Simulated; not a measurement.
`B[CH2][SnH2][CH3]` + `C=CF` → `[CH3][SnH2]/[CH]=C\F` + `BC`  (formal exchange of groups at the Sn–C bond)

Calculated with an electronic-structure code (gas phase, PBE0-D4/def2-TZVP geometries, no zero-point term in ΔE). CBS: MP2 limit from def2 TZ/QZ plus the TZ coupled-cluster correction, frozen cores. This one scheme is used for every species. DFT in def2-TZVPP. Elements past krypton have def2 core potentials. For Sn outer-core shells are correlated without core-valence functions, which leaves a few kJ/mol of doubt a bond. One conformer a species, not always the lowest.

(1) Is it downhill or uphill in electronic energy at CCSD(T)/CBS, and by how much? (An estimate is asked.)

(2) What do these levels give: r2SCAN-D4, B2PLYP, PBE, MP2/def2-TZVPP, HF/def2-QZVPP, SCS-MP2/def2-QZVPP? (Best estimate.)

Largest T1 diagnostic among the species: 0.012.

Answers

(1) Computed: Uphill: ΔE = +0.26 eV.

(2) The calculation gave: r2SCAN-D4 0.24, B2PLYP 0.21, PBE 0.27, MP2/def2-TZVPP 0.24, HF/def2-QZVPP 0.09, SCS-MP2/def2-QZVPP 0.23 eV.

In def2-TZVPP, CCSD(T) changes the Hartree–Fock value by +0.14 eV (the triples alone add +0.02 eV) and MP2 changes it by +0.16 eV.

Wall times of runs on species here (6 to 13 atoms): PBE0-D4/def2-TZVPP single point (4 runs), 1.1 to 9 s each; CCSD(T)/def2-TZVPP single point (4 runs), 7 s to 9.9 min each. They ran on 2 to 4 threads of AMD EPYC or Arm Neoverse V1 (where recorded). Some hosts were shared with other jobs. The program was a development build.
